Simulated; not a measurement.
`CC(C)[O][Ga]([Br])[O][SiH3]` → Br• + 3 C• + Ga• + 10 H• + 2 O• + Si•  (atomization)

Computed with an electronic-structure code on PBE0-D4/def2-TZVP structures; ΔE is electronic, products minus reactants. CCSD(T)/CBS adds triple-zeta CCSD(T) − MP2 to the extrapolated MP2 energy (def2 sets, frozen cores). This one scheme is used for every species, atoms too. DFT in def2-TZVPP. Open shells (•) are unrestricted, without spin–orbit coupling. Spin–orbit coupling would lower the free atoms: a little for C, O, Si; clearly for Br, Ga. For Br, Ga outer-core shells are correlated without core-valence functions, so the limit isn't a true one: a few kJ/mol of doubt a bond, and 10 to 20 or more in all where bonds break to atoms. Scalar relativity is left out up to krypton. Each species was taken in one conformer, which may not be the lowest.

Task: What is ΔE at CCSD(T)/CBS? (An estimate is asked.)

Result: the program gave: +6663.3 kJ/mol.

Task: What do these levels give: revPBE-D4, BLYP-D4, r2SCAN-D4, BHLYP-D4, r2SCANh, r2SCAN0, CAM-B3LYP, MP2/def2-SVP, MP2/def2-TZVPP, CCSD/def2-TZVPP, MP2/CBS(def2), CCSD/CBS(def2)? (An estimate is asked.)

Result: the program gave: revPBE-D4 6546.7, BLYP-D4 6572.8, r2SCAN-D4 6659.3, BHLYP-D4 6451.2, r2SCANh 6607.2, r2SCAN0 6551.5, CAM-B3LYP 6607.9, MP2/def2-SVP 6405.3, MP2/def2-TZVPP 6624.0, CCSD/def2-TZVPP 6415.1, MP2/CBS(def2) 6778.4, CCSD/CBS(def2) 6569.5 kJ/mol.

Largest T1 diagnostic among the species: 0.013.

At CCSD(T), def2-SVP lies −348.1 kJ/mol from the extrapolated value and def2-TZVPP −154.4 kJ/mol: correlation converges slowly with the basis, and small sets miss more of it in the bonded molecule than in its fragments. The D4 term adds +76.4 kJ/mol with B3LYP and +41.2 kJ/mol with PBE0; it sums over pairs of atoms, weighted by their polarisabilities, and B3LYP, whose exchange is more repulsive, gets the larger term.

B3LYP here is the variant with VWN-RPA as its local correlation; programs differ in this.

For atomizations the MP2-based limit and the directly extrapolated one differ by several kJ/mol either way, and by 10 to 25 for some Ge, Se and Sn compounds, so smaller differences from it don't rank the levels.

Wall times of runs on species here (18 atoms): BLYP-D4/def2-TZVPP single point, 5.5 s; PBE0-D4/def2-TZVPP single point, 6 s; BHLYP-D4/def2-TZVPP single point, 6.5 s; r2SCAN-D4/def2-TZVPP single point, 9 s; PBE-D4/def2-TZVPP single point, 13 s; PBE0-D4/def2-TZVP relaxation, 70 s. They ran on one NVIDIA H100 GPU, with 4 threads (processor not recorded). Some GPUs were shared, and the program was a development build.
